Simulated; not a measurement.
Question: Ionisation of the hassium ion Hs2+, [Rn] 5f14 6d5 7s1, to [Rn] 5f14 6d4 7s1 as the strength of local exchange is varied. All-electron calculation, Dirac Kohn-Sham, Slater X-alpha exchange (alpha = 2/3 is LDA exchange), no correlation, spin-unpolarised, spherical densities, finite nucleus; open shells are shared between the two j in proportion to 2j + 1; Fermi nuclear charge, rms radius 5.97 fm (estimated from 0.836 A^(1/3) + 0.57 fm). Program: a radial shooting solver on a logarithmic mesh with Libxc functionals.

alpha  E(Hs2+) (hartree)  exchange (hartree)  IE (eV)  -e of the level emptied (eV)  <r> of it (bohr)
0.561        -42729.7585           -520.1195   25.680                19.562 (6d5/2)             2.003
0.627        -42790.9945           -582.1749   26.702                20.482 (6d5/2)             1.974
0.667        -42828.1516           -619.8727   27.332                21.051 (6d5/2)             1.958
0.941        -43083.5760           -879.8974   31.871                25.184 (6d5/2)             1.853
?            -42765.0045           -555.8261   26.266                20.089 (6d5/2)             1.986

Which alpha was used in the last row?

Answer: alpha = 0.599. NIST Atomic Spectra Database: 29.3 +/- 0.5 eV (semi-empirical). The Delta-SCF value meets it near alpha = 0.79. Spin polarisation and multiplet splitting are left out, so open shells lie too high by an amount that depends on their filling. Sharing an open shell by 2j + 1 raises it above the true ground level by a part of the spin-orbit splitting, which enters the differences from NIST.

Beside tabulated values, note that spin-unpolarised runs miss the spin-polarisation part of the exchange energy of open shells.

Time and hardware: 10 timed runs behind this needed 0.27 to 0.31 s of wall time each (median 0.29 s), on one thread (processor not recorded).
